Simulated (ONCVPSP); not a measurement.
## astatine (At), ONCV: configuration errors across variants

ONCVPSP 4.0.1 input, shortened (lines: element, Z, core and valence counts, functional; n l f; lmax; l rc ep ncon nbas qcut; lloc lpopt rc5 dvloc0; l nproj debl; icmod fcfact rcfact), PBEsol, scalar-relativistic:

```
  At 85.00   12    3  -116133      upf
    1    0    2.00
    2    0    2.00
    2    1    6.00
    3    0    2.00
    3    1    6.00
    3    2   10.00
    4    0    2.00
    4    1    6.00
    4    2   10.00
    4    3   14.00
    5    0    2.00
    5    1    6.00
    5    2   10.00
    6    0    1.75
    6    1    5.25
    2
    0    1.80    0.00    3    8    2.80
    1    1.75    0.00    4    8    3.80
    2    1.20    0.00    4    8    6.70
    4    5    0.95    4.00
    0    2    1.20
    1    2    0.70
    2    1    2.10
    0    0.00    0.00
```

All-electron excitation energies from the reference (eV): (1) 5d10 6s2 6p5 -3.195; (2) 5d10 6s2 6p4 7.324; (3) 5d10 6s2 6p3 26.081; (4) 5d9 6s2 6p6 31.510.

3 further variants failed, have other tests or another functional or relativity, and are left out.

A true bound ghost makes a file unfit for plane-wave use even where its test errors are small: the radial tests pick states by their node count and pass the ghost by.

Errors AE − PS in meV (a dash: test not solved or not reliable):

```csv
change,(1),(2),(3),(4),bound ghosts,GHOST(+) flags above zero
base,-2.0,-8.6,-21,-173,"s, p","s, p"
d: nproj 2,-2.0,-8.6,-21,-181,"s, p","s, p"
s: rc 2.24,-4.4,-11,-20,-78,"s, p","s, p"
p: qcut 4.3,-2.0,-8.6,-21,-174,"s, p","s, p"
s: rc 1.2,+0.7,-5.7,-19,-193,"s, p","s, p"
d: qcut 6.9,-2.0,-8.6,-21,-173,"s, p","s, p"
"local potential polynomial inside 0.95 bohr (lpopt 5, dvloc0 -1.5 Ha)",-2.0,-8.6,-21,-170,"s, p","s, p"
s: qcut 2.9; p: qcut 4; d: qcut 7,-1.8,-8.3,-21,-178,"s, p","s, p"
```

(1) Give the same row for: all radii scaled by about 1.17 (s 2.12, p 2.06, d 1.40 bohr); local potential polynomial inside 1.12 bohr (lpopt 5, dvloc0 4 Ha).

Results:

(1) -3.8, -12, -24, -98; bound ghosts: s, p; GHOST(+) flags above zero: none.

Timing: 9 timed runs behind this took 4.6 to 5.2 s of wall time each (median 4.6 s), on one thread (processor not recorded).
